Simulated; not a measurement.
The gradient vanishes at this geometry of [H7OSi2]+.

```xyz
10

Si     1.8192     0.1654     0.0000
O      0.0000    -0.4998     0.0000
Si    -1.8193     0.1650     0.0000
H      3.2222     0.6575     0.0000
H      2.0933    -1.2877     0.0000
H      1.1117     1.4537     0.0000
H      0.0001    -1.4762     0.0000
H     -3.2224     0.6568     0.0000
H     -2.0931    -1.2881     0.0000
H     -1.1121     1.4534     0.0000
```
Charge +1, spin multiplicity 1.

**Question.** Minimum or saddle, according to frozen-core MP2/def2-TZVP, restricted?

**Answer.** Saddle of order 2, 1008i, 940i cm⁻¹. Modes (cm⁻¹): 1008i, 940i, 152, 152, 197, 204, 333, 714, 756, 876, 883, 888, 1127, 1176, 1196, 1313, 1331, 2236, 2239, 2257, 2260, 2330, 2350, 3679. The lowest imaginary mode moves mainly H4, H8, H9, H5, H10. Stepping along it and relaxing lowers the energy by 116.6 kcal/mol: the bonds are kept (that point against this one: O–Si 1.80 against 1.94 Å; sorted bond angles differing by up to 76°), and the point group is then C2v (saddle of order 2, 70i, 50i cm⁻¹). Further pushes lead 0.44 kcal/mol lower still, to a minimum (same bonds; C1).
